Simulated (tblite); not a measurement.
C4H2N3 (doublet state).
SMILES: `N#Cc1[nH][c]cn1`

Calculated harmonic vibrations of the isolated species, GFN2-xTB (tblite), most abundant isotopes, no scaling. This tight-binding method is rough: wavenumbers can miss measured ones by several per cent, in bad cases by 10 to 20. Open shells enter through the occupations alone, without spin polarisation, and single modes of such species can be off by tens of per cent.

Problem. How many normal modes are there?

Solution. 9 atoms, non-linear: 3N − 6 = 21.

Problem. What is the point group of the computed structure, and how do the modes divide by symmetry?

Solution. Cs. The vibrations span 15 a′ + 6 a″.

Problem. How many distinct wavenumbers does the calculation give?

Solution. 21: Cs has no degenerate species.

Problem. How many fundamentals are allowed in the infrared by symmetry?

Solution. 21 of 21: in Cs every mode is allowed. All fundamentals are allowed in the Raman spectrum.

Problem. Zero-point energy?

Solution. ½Σν̃ = 12194 cm⁻¹ = 145.9 kJ/mol (21 modes); those above 1550 cm⁻¹ give 54.1 kJ/mol of it.

Problem. What thermal excitation has the softest real mode at 500 K?

Solution. 157.6 cm⁻¹ is a vibrational temperature θ of 227 K. The population of v = 1 over v = 0 is exp(−θ/T) = 0.64, and the mean quantum number is 1.7.

Timing: the GFN2-xTB harmonic vibrations run behind this (9 atoms in its input) needed 0.17 s of wall time on one thread of Arm Neoverse V1, with a peak memory of 0.18 GiB. The host was shared with other jobs, which can slow a run.
